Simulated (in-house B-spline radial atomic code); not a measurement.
# Solving the quasi-particle equation for 6p up of the radon ion Rn³⁺

Configuration [Xe] 4f14 5d10 6s2 6p3, highest spin, start PBE0; correlation leaves out the 5 deepest shells. Computed with an all-electron radial atomic-structure program (B-spline basis): all electrons, scalar-relativistic (spin-free one-electron X2C), finite nucleus, each spin shell either full or empty, empty states to l = 9 with an (l + 1/2)⁻⁴ tail; G0W0 by contour deformation at full frequency.

Spin-orbit coupling, left out, splits p levels strongly here.

Spin-orbit coupling splits this shell strongly; the level is its average.

At the mean-field level ε = -37.195 eV the matrix elements are Σx = -21.753 eV, v_xc = -18.384 eV and Σc(ε) = -0.881 eV, and the slope of the correlation self-energy is dΣc/dω = -0.0466. The quasi-particle energy solves E = ε + Σx − v_xc + Σc(E).

Question: What does the linearised equation give?

Answer: Z = 1/(1 − dΣc/dω) = 1/1.0466 = 0.9555. The first-order shift is Σx − v_xc + Σc(ε) = -21.753 − (-18.384) + (-0.881) = -4.250 eV, so E ≈ ε + Z × shift = -37.195 + 0.9555 × (-4.250) = -41.256 eV.

Question: How does that compare with the full solution and with static screening?

Answer: Solving the equation at full frequency dependence gives E = -41.247 eV, where Σc = -0.683 eV and the weight is 0.951; the linearised value is off by 9 meV. Leaving Z out would give -41.445 eV. Static COHSEX puts -2.454 eV in place of Σc and gives -43.018 eV, 1.77 eV deeper.

Run time: the calculation behind this took 7.8 s on one thread of Arm Neoverse V1. The host was shared with other jobs, which can slow a run.
